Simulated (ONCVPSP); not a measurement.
**zirconium: ONCV pseudisation with PBEsol, scalar-relativistic reference atom.**

Zr, optimised norm-conserving Vanderbilt (ONCV), made with ONCVPSP 4.0.1 (PBEsol, scalar-relativistic). Core [Ar] 3d10, reference 4s2 4p6 4d3 5s1. Waves: 4s+5s: rc 1.70 bohr, ncon 4, nbas 7, qcut 6.9 1/bohr, 2 projectors; 4p: rc 1.95 bohr, ncon 4, nbas 9, qcut 7.6 1/bohr, 1 projector; 4d: rc 2.55 bohr, ncon 4, nbas 8, qcut 7.6 1/bohr, 2 projectors, debl 3.4 Ha. Local part: polynomial inside 1.35 bohr (lpopt 5, dvloc0 6 Ha). Core correction: Teter function fitted to the true core (icmod 2), fcfact 0.35.

All-electron outer shells of the reference configuration (PBEsol, scalar-relativistic, ld1.x):

```csv
shell,level (eV),outermost node (bohr),outermost maximum (bohr)
3d,-172.47,–,0.35
4s,-52.38,0.55,1.08
4p,-30.48,0.56,1.17
5s,-3.87,1.48,3.23
4d,-2.35,0.58,1.65
```

**Question.** Does the generator finish with these settings?

**Answer.** Yes, a potential is produced and its reference levels are reproduced.

**Question.** Estimate the cutoffs (Ha) at which the residual kinetic energy of the hardest occupied pseudo-wave falls to 1 and 0.1 mHa per electron.

**Answer.** 18 Ha and 21 Ha.

**Question.** What does a ghost test show?

**Answer.** No bound ghost flagged; no localised positive-energy state flagged.

**Question.** Tests: 4s2 4p6 4d2 5s2; 4s2 4p6 4d2 5s1; 4s2 4p6 4d2 5s0; 4s2 4p5 4d2 5s2. Which has the largest error in its energy relative to the reference configuration, and how large is it?

**Answer.** 4s2 4p5 4d2 5s2, with -15 meV (all-electron minus pseudo) on +36.76 eV.

Cost: the ONCVPSP run behind this took 3.6 s on one thread (processor not recorded).
